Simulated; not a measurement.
# Molecular dynamics of CH8ClNSi

The input (input.yaml):

```yaml
crystal:
  periodic: [false, false, false]
  atoms:
    - { symbol: Si, position_ang: [-1.0098, 0.1171, -0.4439] }
    - { symbol: C, position_ang: [0.4767, -1.0858, 0.5862] }
    - { symbol: H, position_ang: [-0.7597, 0.1038, -1.8748] }
    - { symbol: H, position_ang: [-1.6868, 1.0635, 0.429] }
    - { symbol: Cl, position_ang: [-2.514, -1.3422, -0.4062] }
    - { symbol: H, position_ang: [0.9212, 0.2122, 0.2976] }
    - { symbol: "N", position_ang: [0.6742, 1.4018, -0.2565] }
    - { symbol: H, position_ang: [0.5108, -0.9209, 1.6612] }
    - { symbol: H, position_ang: [1.4741, -1.3053, 0.1933] }
    - { symbol: H, position_ang: [-0.0369, -2.0401, 0.4669] }
    - { symbol: H, position_ang: [1.274, 1.6162, -1.038] }
    - { symbol: H, position_ang: [0.6763, 2.1798, 0.385] }
magnetization:
  spin_polarized: true
basis:
  gaussian: { orbitals: STO-3G }
hamiltonian:
  xc: lda
md:
  timestep: 0.5
  n_steps: 150
  ensemble: nve
  temperature: 100.0
  initial_velocities: maxwell_boltzmann
  seed: 210770
```

Command:

```bash
$ dft run input.yaml --threads 1 --pin off --max-ram 2048MiB --backend cpu --events-out ev --progress --plain --runs-dir out
```

It starts from a rough guess of a transition structure, not a stationary point.

Output, in part (one step line in 6, the closing report, with atoms numbered from 0):

```
md step     0: t =     0.00 fs  T =   100.0 K  F+E_penalty+E_count = -22697.47715168 eV  E_kin = 0.129260 eV  conserved = -22697.34789168 eV  (23 SCF iters)
md step     6: t =     3.00 fs  T =   854.3 K  F+E_penalty+E_count = -22698.46835762 eV  E_kin = 1.104248 eV  conserved = -22697.36411007 eV  (24 SCF iters)
md step    12: t =     6.00 fs  T =   972.9 K  F+E_penalty+E_count = -22698.62551593 eV  E_kin = 1.257600 eV  conserved = -22697.36791578 eV  (25 SCF iters)
md step    18: t =     9.00 fs  T =   867.8 K  F+E_penalty+E_count = -22698.47047049 eV  E_kin = 1.121706 eV  conserved = -22697.34876404 eV  (23 SCF iters)
md step    24: t =    12.00 fs  T =  1402.7 K  F+E_penalty+E_count = -22699.16865585 eV  E_kin = 1.813122 eV  conserved = -22697.35553423 eV  (25 SCF iters)
md step    30: t =    15.00 fs  T =  1243.2 K  F+E_penalty+E_count = -22698.94868767 eV  E_kin = 1.607010 eV  conserved = -22697.34167775 eV  (25 SCF iters)
md step    36: t =    18.00 fs  T =  1398.8 K  F+E_penalty+E_count = -22699.16215811 eV  E_kin = 1.808135 eV  conserved = -22697.35402299 eV  (25 SCF iters)
md step    42: t =    21.00 fs  T =   965.6 K  F+E_penalty+E_count = -22698.60127164 eV  E_kin = 1.248081 eV  conserved = -22697.35319034 eV  (25 SCF iters)
md step    48: t =    24.00 fs  T =   949.5 K  F+E_penalty+E_count = -22698.58393963 eV  E_kin = 1.227274 eV  conserved = -22697.35666607 eV  (23 SCF iters)
md step    54: t =    27.00 fs  T =  1177.3 K  F+E_penalty+E_count = -22698.88001872 eV  E_kin = 1.521733 eV  conserved = -22697.35828524 eV  (24 SCF iters)
md step    60: t =    30.00 fs  T =  1014.4 K  F+E_penalty+E_count = -22698.66744767 eV  E_kin = 1.311253 eV  conserved = -22697.35619471 eV  (25 SCF iters)
md step    66: t =    33.00 fs  T =   965.7 K  F+E_penalty+E_count = -22698.60479172 eV  E_kin = 1.248267 eV  conserved = -22697.35652451 eV  (25 SCF iters)
md step    72: t =    36.00 fs  T =  1202.6 K  F+E_penalty+E_count = -22698.91650138 eV  E_kin = 1.554537 eV  conserved = -22697.36196454 eV  (25 SCF iters)
md step    78: t =    39.00 fs  T =  1138.4 K  F+E_penalty+E_count = -22698.83196574 eV  E_kin = 1.471500 eV  conserved = -22697.36046569 eV  (25 SCF iters)
md step    84: t =    42.00 fs  T =   794.7 K  F+E_penalty+E_count = -22698.38022937 eV  E_kin = 1.027267 eV  conserved = -22697.35296256 eV  (25 SCF iters)
md step    90: t =    45.00 fs  T =  1436.9 K  F+E_penalty+E_count = -22699.22697437 eV  E_kin = 1.857366 eV  conserved = -22697.36960832 eV  (24 SCF iters)
md step    96: t =    48.00 fs  T =  1269.1 K  F+E_penalty+E_count = -22699.00502502 eV  E_kin = 1.640485 eV  conserved = -22697.36454044 eV  (25 SCF iters)
md step   102: t =    51.00 fs  T =   714.7 K  F+E_penalty+E_count = -22698.27473351 eV  E_kin = 0.923860 eV  conserved = -22697.35087304 eV  (26 SCF iters)
md step   108: t =    54.00 fs  T =  1295.4 K  F+E_penalty+E_count = -22699.03969912 eV  E_kin = 1.674488 eV  conserved = -22697.36521150 eV  (24 SCF iters)
md step   114: t =    57.00 fs  T =  1034.4 K  F+E_penalty+E_count = -22698.69114497 eV  E_kin = 1.337125 eV  conserved = -22697.35402013 eV  (24 SCF iters)
md step   120: t =    60.00 fs  T =   915.6 K  F+E_penalty+E_count = -22698.53396322 eV  E_kin = 1.183539 eV  conserved = -22697.35042470 eV  (24 SCF iters)
md step   126: t =    63.00 fs  T =  1277.3 K  F+E_penalty+E_count = -22699.01119160 eV  E_kin = 1.651014 eV  conserved = -22697.36017799 eV  (25 SCF iters)
md step   132: t =    66.00 fs  T =   662.0 K  F+E_penalty+E_count = -22698.19744888 eV  E_kin = 0.855760 eV  conserved = -22697.34168913 eV  (24 SCF iters)
md step   138: t =    69.00 fs  T =   680.5 K  F+E_penalty+E_count = -22698.23439937 eV  E_kin = 0.879665 eV  conserved = -22697.35473454 eV  (25 SCF iters)
md step   144: t =    72.00 fs  T =   594.2 K  F+E_penalty+E_count = -22698.11996658 eV  E_kin = 0.768059 eV  conserved = -22697.35190722 eV  (25 SCF iters)
md step   150: t =    75.00 fs  T =  1050.8 K  F+E_penalty+E_count = -22698.71738925 eV  E_kin = 1.358218 eV  conserved = -22697.35917130 eV  (22 SCF iters)
Total energy: -22698.71741364 eV, -834.1624792079 hartree
Atom 0 at    -0.888144    -0.137759    -0.176192 Å, force     0.488797     0.761797    -0.900453 eV/Å
Atom 1 at     0.384745    -1.208157     0.576316 Å, force     0.895255    -0.883911     1.742018 eV/Å
Atom 2 at    -0.456880    -0.028504    -1.551654 Å, force    -0.619317     0.484384    -0.271606 eV/Å
Atom 3 at    -1.238165     0.816974     0.874737 Å, force    -0.453847     0.164157    -0.631141 eV/Å
Atom 4 at    -2.654373    -1.304637    -0.527594 Å, force     0.218891     0.137365     0.425146 eV/Å
Atom 5 at     0.895746     1.917028     0.630951 Å, force    -0.257738     0.100404    -2.746637 eV/Å
Atom 6 at     0.781039     1.803614    -0.488188 Å, force    -3.472444    -2.195857     5.691984 eV/Å
Atom 7 at     0.956387    -0.752442     1.449622 Å, force    -0.854005    -0.439567    -1.170109 eV/Å
Atom 8 at     1.125964    -1.606537    -0.143964 Å, force    -0.419753     0.096277     0.248207 eV/Å
Atom 9 at    -0.219947    -2.048471     0.984666 Å, force     0.803547    -0.022219    -0.000642 eV/Å
Atom 10 at     1.684239     1.535142    -0.742117 Å, force     4.414010    -1.997074    -1.280389 eV/Å
Atom 11 at     0.783883     2.730305    -0.834435 Å, force    -0.743396     3.794246    -1.106379 eV/Å
Dipole moment:     1.055609     0.856959     0.213847 e Å
```

The run went to its last step. The conserved energy stayed within 2.4 meV per atom of its start (net change -0.94 meV per atom), so there is no drift, though single steps change it by up to 23 meV in the whole system, a sign of fast motions only just resolved. The system heated up, since it started high on the potential surface and ran downhill. A run of 0.075 ps of so small a system gives no equilibrium averages. The orbitals stay closed-shell, which can raise the energy where a bond breaks towards radicals; this wasn't checked here. Limits of this set-up: minimal basis.

The step under study would form Si1–N7, C2–H6 and break Si1–C2, H6–N7. These pairs go: Si1–N7 2.13 → 2.58 Å, C2–H6 1.40 → 3.17 Å, Si1–C2 2.17 → 1.83 Å, H6–N7 1.34 → 1.13 Å. In the last frame they stand as before the step (other bonds may differ from the relaxed reactants and products). It ends as CH5ClSi + H3N. Pairs count as bonded within 1.25 times the sum of covalent radii (0.12 Å more for H–H).

Last frame:

```xyz
12
Properties=species:S:1:pos:R:3
Si -0.888 -0.138 -0.176
C 0.385 -1.208 0.576
H -0.457 -0.029 -1.552
H -1.238 0.817 0.875
Cl -2.654 -1.305 -0.528
H 0.896 1.917 0.631
N 0.781 1.804 -0.488
H 0.956 -0.752 1.450
H 1.126 -1.607 -0.144
H -0.220 -2.049 0.985
H 1.684 1.535 -0.742
H 0.784 2.730 -0.834
```

The run took 7.8 min on 1 thread of Intel(R) Xeon(R) Processor @ 2.50GHz (Skylake/Cascade Lake), with other jobs on the host, peak memory 0.11 GiB.
